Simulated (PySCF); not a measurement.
PySCF input:

```python
from pyscf import gto, scf, dft

mol = gto.M(
    atom='''
    Se   -0.00000000   -0.00000000   -0.04223725
    H     0.00000000    0.00000000    1.43606650
    ''',
    basis='def2-tzvpd',
    charge=-1,
    spin=0,
    verbose=4,
)

mf = dft.RKS(mol, xc='bp86').density_fit(auxbasis='def2-universal-jkfit')
mf.grids.level = 3
mf.conv_tol = 1e-9
mf.max_cycle = 100
mf.max_memory = 1500
mf.kernel()
if not mf.converged:
    mf = mf.newton()
    mf.kernel(mf.make_rdm1())
mf.analyze()
```

Q: Predict the final energy.

A: -2402.47974 Eh (BP86/def2-TZVPD).
